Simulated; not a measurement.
Two structures of CH₁₁AlN₂, closed shell, reached by relaxing down either side of one saddle point (PBE0-D4/def2-TZVP). Energies are electronic, without zero-point energy. Program: an electronic-structure code. Basis: def2-TZVPP and def2-QZVPP. Cores are frozen in the correlated methods. Extrapolation: Hartree–Fock as exp(−7.88 √X), correlation as X^−2.97. First:

```json
{"atom": "Al1", "x (Å)": "-0.2144", "y (Å)": "-0.5601", "z (Å)": "-0.7925"}
{"atom": "C2", "x (Å)": "0.3847", "y (Å)": "-2.4184", "z (Å)": "-1.0789"}
{"atom": "H3", "x (Å)": "0.1633", "y (Å)": "0.5423", "z (Å)": "-1.9064"}
{"atom": "H4", "x (Å)": "-1.6817", "y (Å)": "-0.3503", "z (Å)": "-0.1377"}
{"atom": "H5", "x (Å)": "-1.2462", "y (Å)": "2.9169", "z (Å)": "1.7519"}
{"atom": "N6", "x (Å)": "-0.8541", "y (Å)": "2.4228", "z (Å)": "0.9600"}
{"atom": "H7", "x (Å)": "0.9011", "y (Å)": "-0.4791", "z (Å)": "1.5597"}
{"atom": "N8", "x (Å)": "0.9150", "y (Å)": "0.1298", "z (Å)": "0.7489"}
{"atom": "H9", "x (Å)": "-0.1718", "y (Å)": "-2.8886", "z (Å)": "-1.8966"}
{"atom": "H10", "x (Å)": "1.4449", "y (Å)": "-2.4784", "z (Å)": "-1.3486"}
{"atom": "H11", "x (Å)": "0.2333", "y (Å)": "-3.0493", "z (Å)": "-0.1960"}
{"atom": "H12", "x (Å)": "-1.5653", "y (Å)": "1.7876", "z (Å)": "0.6055"}
{"atom": "H13", "x (Å)": "-0.6802", "y (Å)": "3.1041", "z (Å)": "0.2305"}
{"atom": "H14", "x (Å)": "0.4878", "y (Å)": "1.0381", "z (Å)": "1.0096"}
{"atom": "H15", "x (Å)": "1.8834", "y (Å)": "0.2822", "z (Å)": "0.4905"}
```

Second:

```
15
angstrom
Al -0.4521 0.6784 -0.0492
C 0.7940 -2.7989 -0.8692
H 0.0392 0.9083 -1.5583
H -1.7832 -0.1646 0.2503
H -1.5413 2.6227 1.2667
N -1.2087 2.5664 0.3097
H 1.0983 -2.0543 -0.1330
N 0.8470 0.5853 1.2043
H -0.1241 -2.4695 -1.3559
H 1.5789 -2.9145 -1.6167
H 0.6185 -3.7535 -0.3728
H -1.9730 2.8164 -0.3096
H -0.4711 3.2547 0.2008
H 0.7518 0.0446 2.0494
H 1.8258 0.6782 0.9833
```

Question: Which bonds change from the first to the second?

Answer: CH₈AlN ([CH3][AlH2][NH3]) + NH₃ → AlN₂H₇ ([NH2][AlH2][NH3]) + CH₄; bonds formed: Al1–N6, C2–H7; bonds broken: Al1–C2, H7–N8.

Question: Give the saddle point's structure and its height above each. (Judge from chemistry; the value comes from the calculation.)

Answer: Computed: 1.404 eV above the first and 1.930 eV above the second (CCSD(T) at an estimated basis limit (MP2 extrapolated from triple and quadruple zeta, plus CCSD(T) − MP2 in triple zeta)).
```xyz
15
angstrom
Al -0.3928 0.0550 -0.3461
C 0.4844 -1.9839 -0.7001
H 0.0257 0.6631 -1.7704
H -1.8377 -0.4463 0.1393
H -1.3663 2.1420 1.1797
N -1.0054 2.0826 0.2337
H 0.9600 -1.0310 0.3455
N 1.0166 0.0179 1.0178
H -0.3240 -2.0673 -1.4388
H 1.4156 -2.1120 -1.2633
H 0.3605 -2.8482 -0.0374
H -1.7595 2.3343 -0.3963
H -0.2734 2.7761 0.1248
H 0.8118 -0.1086 1.9999
H 1.8844 0.5261 0.9116
```

The search had been set up for a ligand exchange through a proton shuttle (forming Al1–N6, H5–N8, C2–H7, breaking Al1–C2, H5–N6, H7–N8); from that guess it ended on this step instead.

T1 diagnostic: at most 0.009.

Labels in which every atom is bracketed show which atoms are joined, not bond orders.

For scale, one of the runs: CCSD(T)/def2-TZVPP, 289 basis functions, launched by `dft run in.yaml --threads 8 --pin off --events-out ev --progress --plain --max-ram 19148MiB`. Time: 95 s of wall clock on 8 CPU threads of an Arm Neoverse V2; the host was shared. Peak host memory: 9 GiB.
